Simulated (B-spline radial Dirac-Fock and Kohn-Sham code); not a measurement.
Scattering functions of At³⁹⁺

System: the At³⁹⁺ ion in the configuration [Kr] 4d10.

Model: relativistic Hartree-Fock (Dirac-Fock) wave functions, averaged over the configuration. Program: a radial atomic solver. f₀ is the Fourier transform of the spherical electron density, S the Waller-Hartree incoherent function, and s = sin θ/λ.

```csv
s (Å⁻¹),f₀,S
0,46.000,0.000
0.05,45.942,0.047
0.1,45.768,0.188
0.15,45.481,0.420
0.2,45.083,0.738
0.25,44.580,1.137
0.3,43.978,1.609
0.35,43.282,2.145
0.4,42.502,2.738
0.45,41.645,3.378
0.5,40.721,4.056
0.6,38.710,5.490
0.7,36.546,6.980
0.8,34.307,8.477
0.9,32.065,9.948
1,29.882,11.376
1.1,27.806,12.754
1.2,25.876,14.081
1.4,22.533,16.592
1.6,19.903,18.929
1.8,17.900,21.084
2,16.371,23.038
2.5,13.641,27.002
3,11.381,29.894
3.5,9.307,32.125
4,7.605,33.946
5,5.552,36.781
6,4.617,38.871
```

f₀ starts at the number of electrons, 46, and has fallen to half at s ≈ 1.37 Å⁻¹. The sum of ⟨r²⟩ over the electrons is 3.160 bohr².

Values without a named source are computed, but for edge energies of neutral atoms, which are taken from tables.
